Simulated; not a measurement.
Isomers of C$_{3}$H$_{8}$SSi, relaxed with PBE0-D4/def2-TZVP; electronic energies, one conformer each and not always the lowest. Functionals use def2-TZVPP; CBS adds triple-zeta CCSD(T) − MP2 to the MP2 limit of def2-TZVPP and def2-QZVPP.

Task: Order them by energy at frozen-core CCSD(T)/CBS, lowest first. (An estimate is asked.)
A. `C=C(C)S[SiH3]`
B. `C1CSC[SiH2]1`
C. `C=C([SiH3])SC`
D. `CS[SiH]1CC1`
E. `CC1C[SiH2]S1`

Result: E (0.0 kJ/mol), B (21.8 kJ/mol), A (56.9 kJ/mol), D (76.1 kJ/mol), C (127.4 kJ/mol).

Task: How do HF/CBS(def2), PBE0-D4, PBE-D4, B3LYP place them (kJ/mol, against `CC1C[SiH2]S1`)? (Best estimate.)

Result: The calculation gave: 
```
         isomer  HF/CBS(def2)  PBE0-D4  PBE-D4  B3LYP
  `CS[SiH]1CC1`          80.3     69.9    63.0   63.0
 `C1CSC[SiH2]1`          23.7     20.4    20.4   21.3
`C=C(C)S[SiH3]`          37.9     67.3    58.4   42.2
`C=C([SiH3])SC`         113.2    137.8   124.7  110.1
```

B3LYP here is the variant with VWN-RPA as its local correlation; programs differ in this.

Wall times of runs on species here (13 atoms): PBE-D4/def2-TZVPP single point (5 runs), 2.6 to 3.5 s each; PBE0-D4/def2-TZVP vibrational analysis (2 runs), 3.4 to 4.2 min each. They ran on 4 threads of Arm Neoverse V1 or Arm Neoverse V2. The hosts were shared with other jobs. The program was a development build.
